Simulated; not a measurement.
`C[SiH2]B(C)C` + `[OH][GeH]([OH])[OH]` → `C[O][GeH]([OH])[OH]` + `CB(C)[SiH3]`  (substitution at a C–Si bond)

Program: an electronic-structure code. Geometries: PBE0-D4/def2-TZVP. ΔE: electronic, gas phase. CCSD(T)/CBS adds triple-zeta CCSD(T) − MP2 to the extrapolated MP2 energy (def2 sets, frozen cores). Functionals use def2-TZVPP. B3LYP here is the variant with VWN-RPA as its local correlation; programs differ in this. For Ge outer-core shells are correlated without core-valence functions, which leaves a few kJ/mol of doubt a bond. Scalar relativity is left out up to krypton. Each species was taken in one conformer, which may not be the lowest.

```
             level  ΔE (kcal/mol)  difference from CCSD(T)/CBS
         r2SCAN-D4           22.5                         -0.3
           PBE0-D4           22.4                         -0.4
          B3LYP-D4           20.9                         -1.9
           ωB97X-V           21.1                         -1.7
           ωB97M-V           22.5                         -0.3
               PBE           21.7                         -1.1
            r2SCAN           22.4                         -0.4
             B3LYP           20.6                         -2.2
     HF/def2-TZVPP           19.0                         -3.8
    MP2/def2-TZVPP           23.6                          0.8
SCS-MP2/def2-TZVPP           21.8                         -1.0
   CCSD/def2-TZVPP           21.7                         -1.1
     HF/def2-QZVPP           19.0                         -3.8
      HF/CBS(def2)           19.0                         -3.8
     MP2/CBS(def2)           24.6                          1.8
    CCSD/CBS(def2)           22.6                         -0.2
       CCSD(T)/CBS           22.8                            0
```

Largest T1 diagnostic among the species: 0.012.

In def2-TZVPP, CCSD(T) changes the Hartree–Fock value by +2.8 kcal/mol (the triples alone add +0.2 kcal/mol) and MP2 changes it by +4.6 kcal/mol.

CCSD(T)/CBS has its own doubt, a few kJ/mol and more with outer-core shells, so smaller differences from it don't rank the levels.

Wall-clock times of runs on species here (8 to 16 atoms): PBE0-D4/def2-TZVPP single point (4 runs), 2.2 to 3.7 s each; B3LYP-D4/def2-TZVPP single point (4 runs), 3.5 to 6 s each; wB97X-V/def2-TZVPP single point (4 runs), 6 to 9.5 s each; wB97M-V/def2-TZVPP single point (4 runs), 8.5 to 14 s each; PBE0-D4/def2-TZVP relaxation (4 runs), 21 to 95 s each; CCSD(T)/def2-TZVPP single point (4 runs), 80 s to 16 min each. They ran on 2 to 4 threads of Arm Neoverse V1 or Arm Neoverse V2 (where recorded). Some hosts were shared, so the times are rough. The program was a development build.
